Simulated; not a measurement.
Tb4+, 61 electrons, occupied as [Kr] 4d10 4f7 5s1 5p6 6s1 (not the ground configuration). All-electron calculation, scalar-relativistic Kohn-Sham, XLYP, spin-unpolarised, spherical densities, finite nucleus; Fermi nuclear charge, rms radius 5.06 fm. Program: a radial shooting solver on a logarithmic mesh with Libxc functionals.

Unscreened Slater integrals over Kohn-Sham orbitals (hartree).

| integral | value |
|---|---|
| F0(6s,6s) | 0.32642 |
| F0(6s,4f) | 0.42377 |
| G3(6s,4f) | 0.019913 |
| F0(6s,5p) | 0.39415 |
| G1(6s,5p) | 0.037581 |
| F0(6s,5s) | 0.40173 |
| G0(6s,5s) | 0.022691 |
| F0(4f,4f) | 1.1991 |
| F2(4f,4f) | 0.57543 |
| F4(4f,4f) | 0.36207 |
| F6(4f,4f) | 0.26077 |
| F0(4f,5p) | 0.75905 |
| F2(4f,5p) | 0.26345 |
| G2(4f,5p) | 0.12786 |
| G4(4f,5p) | 0.10167 |
| F0(4f,5s) | 0.83774 |
| G3(4f,5s) | 0.14999 |
| F0(5p,5p) | 0.63238 |
| F2(5p,5p) | 0.34338 |
| F0(5p,5s) | 0.66959 |
| G1(5p,5s) | 0.45210 |
| F0(5s,5s) | 0.71671 |

Derived for the open shells (J is the average intra-shell exchange parameter used in DFT+U). 4f: F4/F2 = 0.629, F6/F2 = 0.453, J = (286 F2 + 195 F4 + 250 F6)/6435 = 0.04668 hartree.

Timing: the run behind this needed 0.15 s of wall time on one thread (processor not recorded).
